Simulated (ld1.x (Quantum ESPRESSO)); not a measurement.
Values are calculated unless marked as measured or tabulated.
# Pseudopotentials across the periodic table

Generated with ld1.x 7.5 (TM, RRKJ, ultrasoft, PAW), atompaw 4.2 or ONCVPSP 4.0.1. The cutoff is in Ry: for ld1.x and atompaw files where the sum of valence levels is converged to 10 mRy in a Bessel basis, for ONCV files where the hardest occupied wave has 1 mHa per electron of residual kinetic energy. The error is the largest all-electron minus pseudo excitation energy over each file’s own test configurations (ionisations up to +4, promotions, holes and added fractions of an electron), all of which were solved. The labels leave out finer settings (local radius, basis sizes, second energies), which also bear on the numbers. Spin-polarised tests are not counted. The rows are a selection from randomly drawn settings: files with unsolved tests, undetermined cutoffs or missed reference levels are left out.

A true bound ghost makes a file unfit for plane-wave use even where its test errors are small: the radial tests pick states by their node count and pass the ghost by.

| element | potential | cutoff (Ry) | largest error (meV) | bound ghosts |
| --- | --- | --- | --- | --- |
| Be | ultrasoft, PBE, non-relativistic, rc 1.70/4.50 (sp), local smoothed, core correction no, reference 2s0.5 2p0 | 6 | -375 | p |
| B | RRKJ, PW91, scalar-relativistic, rc 1.35/3.20 (sp), local p, core correction yes, reference 2s2 2p1 | 25 | +313 | none |
| Rh | RRKJ, PBE, fully relativistic, rc 2.15/4.20/1.15 (spd), local s, core correction no, reference 4d8 5s1 5p0 | 110 | -407 | none |
| Sm | TM, PBEsol, non-relativistic, rc 3.90/2.45/3.65/1.40 (spdf), local s, core correction no, reference 4f6 5p6 5d0 6s2 6p0 | 200 | -3275 | none |
| Ta | TM semilocal, PW91, scalar-relativistic, rc 2.65/3.10/2.85 (spd), local p, core correction yes, reference 5d3.5 6s1.5 6p0 | 21 | -832 | none |
| Po | TM, Wu–Cohen, fully relativistic, rc 1.55/2.25/2.15 (spd), local s, core correction yes, reference 6s2 6p1 | 50 | -121 | none |
| Rn | TM, PBE, scalar-relativistic, rc 1.60/1.90/1.25 (spd), local p, core correction yes, reference 5d10 6s2 6p5.5 | 100 | -305 | none |

Fill in the row for Pt: RRKJ, PBE, scalar-relativistic, rc 1.90/2.30/2.05 (spd), local s, core correction no, reference 5d9 6s0 6p0.

cutoff 35 Ry, largest error -611 meV, bound ghosts: none.

Fill in the row for Ne: TM semilocal, LDA (PZ), non-relativistic, rc 0.60/0.90/0.75 (spd), local p, core correction no, reference 2s2 2p6.

cutoff 230 Ry, largest error +444 meV, bound ghosts: none.

Run times: 9 timed runs behind this took 0.65 to 3.5 s of wall time each (median 2 s), on one thread (processor not recorded).
